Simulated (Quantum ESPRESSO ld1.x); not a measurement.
U XXXIV, configuration [Kr] 4d10 4f13.

Calculated with ld1.x of Quantum ESPRESSO 7.5: Dirac Kohn-Sham, relativistic LDA (MacDonald-Vosko exchange, VWN5 correlation), spin-unpolarised, spherical densities, point nucleus; open shells fill j = l - 1/2 first.

Energy parts (hartree):
total: -27475.00
kinetic: 33636.36
electron-nucleus: -68662.36
Hartree: 7907.23
exchange-correlation: -356.23

Orbitals (lengths in bohr, moments of r in powers of bohr):
orbital  occ.  eigenvalue (hartree)      <r^2>  small-component weight
1s1/2       2              -4262.21  0.0002639                1.27e-01
2s1/2       2              -827.515   0.003884                2.99e-02
2p1/2       2              -799.567   0.002679                3.00e-02
2p3/2       4              -660.881   0.003840                2.54e-02
3s1/2       2              -236.403    0.02502                1.03e-02
3p1/2       2              -223.730    0.02247                1.02e-02
3p3/2       4              -191.593    0.02852                8.90e-03
3d3/2       4              -171.631    0.02133                8.80e-03
3d5/2       6              -165.051    0.02294                8.46e-03
4s1/2       2              -86.2238     0.1133                3.84e-03
4p1/2       2              -80.4904     0.1125                3.75e-03
4p3/2       4              -71.7849     0.1375                3.24e-03
4d3/2       4              -62.6625     0.1342                3.06e-03
4d5/2       6              -61.0093     0.1416                2.94e-03
4f5/2       6              -49.0290     0.1276                2.63e-03
4f7/2       7              -48.5744     0.1308                2.59e-03
5s1/2       0              -42.6707     0.3999                1.61e-03
5p1/2       0              -40.1675     0.4151                1.55e-03
5p3/2       0              -37.2345     0.4816                1.41e-03
5d3/2       0              -33.2890     0.5153                1.31e-03
5d5/2       0              -32.7206     0.5344                1.28e-03
5f5/2       0              -27.8845     0.5817                1.11e-03
5f7/2       0              -27.7287     0.5896                1.10e-03

The highest occupied level is 4f7/2 at -1321.8 eV. The density falls to 0.001 e/bohr^3 at r = 1.10 bohr. Summed over all electrons, <r^2> = 4.530 bohr^2, which gives a Langevin (diamagnetic) susceptibility term of -3.59 x 10^-6 cm^3/mol.

Run time: the run behind this took 0.81 s of wall time on one thread (processor not recorded).
